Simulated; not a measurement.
Charge is removed step by step from the 5s1/2 level of Nd2+, starting from [Xe] 4f4. Method: Dirac Kohn-Sham, PBE, spin-unpolarised, spherical densities, finite nucleus; open shells are shared between the two j in proportion to 2j + 1; Fermi nuclear charge, rms radius 4.9123 fm; computed with a radial shooting solver on a logarithmic mesh with Libxc functionals. At the starting occupation the eigenvalue is -53.357 eV. Estimate the energy to remove one whole electron from this level, the eigenvalue at the end, and how far E(n) bends from a straight line.

Answer. Delta-SCF 59.851 eV; final eigenvalue -66.503 eV; the deviation from the straight line is -1.645 eV at 0.5 electron removed, the largest on the grid computed. Slater's transition state (half an electron removed) gives 59.812 eV. Integrating minus the eigenvalue over the occupation (Janak's theorem) gives 59.851 eV. The mean slope of the eigenvalue, de/dn, is 13.1 eV per electron.

Timing: 11 timed runs behind this took 0.19 s of wall time each, on one thread of Arm Neoverse N1. The hosts were shared with other jobs, which can slow a run.
